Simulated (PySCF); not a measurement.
Dipole moment (D) of eight silicon and germanium compounds: PBE beside ωB97X, computed with PySCF for isolated molecules in the bases named; differences from unrounded values. The eight are the first of their class met in an unordered collection, after screening for sound electronic states; none was chosen by its value, except that the dipole had to exceed 0.05 D. Each molecule has one DFT geometry for both levels.

```csv
molecule,basis,ωB97X,PBE,difference
"N-dimethylsilylethanamine (C4H13NSi), SMILES CCN[SiH](C)C",def2-TZVP,0.78,0.74,-0.03
"C2H8OSi, SMILES CO[SiH2]C",def2-TZVP,0.29,0.14,-0.15
"C2H9FOSi2, SMILES [SiH2]([SiH2]F)CCO",def2-TZVP,4.23,4.12,-0.11
"dichloro(silylmethyl)silane (CH₆Cl₂Si₂), SMILES [SiH3]C[SiH](Cl)Cl",def2-TZVP,2.15,2.00,-0.15
"C₃H₉FSi₂, SMILES F/C=C(/[SiH3])C[SiH3]",def2-TZVP,0.82,0.70,-0.12
"C2H9FSi2, SMILES [SiH3]C[Si@H](F)C",def2-TZVP,2.40,2.34,-0.06
"C₃H₇NSi, SMILES CC1=NC[SiH2]1",def2-TZVP,1.70,1.37,-0.33
"CH₉FOSi₃, SMILES C[SiH2]O[Si@H](F)[SiH3]",def2-TZVP,0.68,0.67,-0.01
```

PBE lies below ωB97X in 8 and above it in 0 of the eight; the mean signed difference is -0.12 and the largest -0.33 D.
